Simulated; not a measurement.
The numbers below are computed, except where a source is named.
Exchange energies: the exact (Fock) value of the Kohn-Sham orbitals and density-functional approximations, as 100 (|E| - |E exact|)/|E exact|, negative where the magnitude is too small. Species: No2+ [Rn] 5f14; Sr [Kr] 5s2; Ge2+ [Ar] 3d10 4s2; Am [Rn] 5f7 7s2. Code: a radial shooting solver on a logarithmic mesh with Libxc functionals. Model: non-relativistic Kohn-Sham, PBE, spin-polarised, spherical densities, point nucleus. Every spin shell is full or empty, so the densities are truly spherical. Functionals are evaluated on that one density, not self-consistently.

functional           No2+        Sr      Ge2+        Am
exact (hartree)  -511.509  -101.876  -76.8481  -454.764
LDA                 -3.36     -5.43     -5.64     -3.51
PBEsol              -1.59     -2.48     -2.44     -1.67
PW91                +0.07     +0.02     +0.22     +0.05
PW86                -0.43     +0.01     +0.32     -0.44
WC                  -0.52     -0.95     -0.83     -0.57
EV93                -0.53     -0.07     +0.34     -0.55
r2SCAN              -0.21     -0.05     +0.11     -0.22
MS2                 -0.65     -0.46     -0.22     -0.67
TASK                -1.62     -2.44     -2.45     -1.71
MVS                 +0.06     +0.03     +0.13     +0.04

Timing: 4 timed runs behind this took 0.26 to 0.5 s of wall time each, on one thread (processor not recorded).
